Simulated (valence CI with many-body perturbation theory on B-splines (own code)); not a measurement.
**Ac L: key properties**

Computed by valence CI with perturbative core correlation (CI+MBPT): four valence electrons over a frozen Dirac-Fock core [Kr], radial functions for each j: 9 s, 9 p, 10 d, 8 f, 5 g, 3 h, 1 i, with the one-electron correlation potential Σ1 (screened to all orders), the two-electron term Σ2, the three-electron term Σ3, Breit, model QED; selected single and double excitations, second order for the rest (own B-spline code, finite nucleus).

The last digits are not significant, and no measured levels were compared; by estimate large intervals hold to a few tenths of a per cent, small ones and those within an open d or f shell to about a per cent. The list stops below the first excitations out of the core. Only levels of the ground parity were solved; by the run's estimate the other parity begins above the list, which can be wrong where configurations are misplaced.

Levels are named by their leading jj configuration (3d3/2^4 stands for four electrons in 3d with j = 3/2), which in mixed levels can hold well under half, so a name can repeat and another be missing.

Rates and lifetimes use the calculated energies. Strong lines usually hold to 10 to 20 %, long lifetimes can be off by a factor of two.

Task: What is the ground level?

Result: (4d3/2^4) J=0, composition 61 % 4d⁴ ³P + 24 % 4d⁴ ⁵D + 15 % 4d⁴ ¹S.

Task: What is the ionisation energy?

Result: 2763.8 eV; NIST lists 2762 ± 4 eV (theoretical).

Task: Name the longest-lived excited levels whose lifetime is computed, and their main decay.

Result: (4d3/2^2 4d5/2^2) J=6 at 801720 cm⁻¹ lives 3.88 ms, mostly by E2 to (4d3/2^3 4d5/2) J=4. The lifetime of (4d3/2^3 4d5/2) J=4 is too uncertain to give, and may be longer. The lifetime of (4d3/2^3 4d5/2) J=3 is too uncertain to give, and may be longer.

Task: How well does LS coupling describe the low levels?

Result: Among the lowest 20 levels the leading LS term, summed over configurations, holds 49 % on average. For single configurations the figures are 49 % in LS and 98 % in jj coupling. Terms mix most in the J = 4 level at 408360 cm⁻¹, where the leading one holds 28 %.

Cost: the calculation behind this took 1.9 min of wall time on one thread of Arm Neoverse V2. The host was shared with other jobs, which can slow a run.
